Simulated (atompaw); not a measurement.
**Building the PAW (atompaw) potential for cadmium (Cd) (LDA (PW92), scalar-relativistic).**

| Item | Value |
| --- | --- |
| Element | cadmium |
| Generator | atompaw 4.2.0.5 |
| Type | PAW |
| Functional | LDA (PW92) |
| Relativity | scalar-relativistic |
| Frozen core | [Ar] 3d10 4s2 |
| Valence charge | 18 |
| Reference configuration | 4p6 4d10 5s2 5p0 |
| Partial waves | 5s (bound): rc 2.45 bohr; 5s channel at 1.4 Ry: rc 2.45 bohr; 4p (bound): rc 1.25 bohr; 5p (bound, empty): rc 1.65 bohr; 4d (bound): rc 2.45 bohr; 4d channel at -0.05 Ry: rc 2.45 bohr |
| Local potential | troulliermartins scheme with l = 3 at 0 Ry, radius 1.75 bohr |
| Core correction | smooth core density matched at 1.45 bohr |
| Augmentation charge | besselshape compensation charge, radius 2.00 bohr; PAW radius 2.45 bohr; waves and projectors: custom rrkj vanderbiltortho |

All-electron outer shells of the reference configuration (LDA (PW92), scalar-relativistic, ld1.x):

```csv
shell,level (eV),outermost node (bohr),outermost maximum (bohr)
3d,-394.00,–,0.27
4s,-105.84,0.43,0.79
4p,-66.99,0.43,0.84
4d,-11.90,0.42,0.98
5s,-5.96,1.07,2.32
5p,-1.33,1.20,3.25
```

Q: Does the generator finish with these settings?

A: No. atompaw 4.2.0.5 stopped with "atompaw: The overlap operator has at least one negative eigenvalue!": the overlap operator built from these waves and projectors is not positive definite.

Time and hardware: the atompaw run behind this lasted 8.1 s of wall time on one thread (processor not recorded).
